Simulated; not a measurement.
Values are calculated unless marked as measured or tabulated.
Q: Valence configurations of Db3+ (all share [Rn]). Code: a radial shooting solver on a logarithmic mesh with Libxc functionals. Model: Dirac Kohn-Sham, BLYP, spin-unpolarised, spherical densities, finite nucleus; open shells fill j = l - 1/2 first; Fermi nuclear charge, rms radius 5.96 fm (estimated from 0.836 A^(1/3) + 0.57 fm). Order these by energy: 5f14 6d2; 5f13 6d2 7s1; 5f12 6d2 7s2; 5f13 6d3; 5f14 7s2; 5f12 6d2 7p2; 5f14 7p2; 5f13 6d2 7p1; 5f13.5 6d2 7s0.5; 5f14 6d1 7p1.

A: From the lowest, in eV above it: 5f14 6d2 0.000; 5f14 7s2 0.260; 5f14 6d1 7p1 6.407; 5f13.5 6d2 7s0.5 10.491; 5f14 7p2 13.835; 5f13 6d3 21.815; 5f13 6d2 7s1 22.468; 5f13 6d2 7p1 29.234; 5f12 6d2 7s2 51.052; 5f12 6d2 7p2 65.505. NIST lists [Rn] 5f14 6d2 as the ground configuration; this level of theory agrees among the configurations tried. The energies are those of spherical spin-averaged densities, not of single terms.

Run times: 10 timed runs behind this needed 0.32 to 0.37 s of wall time each (median 0.35 s), on one thread (processor not recorded).
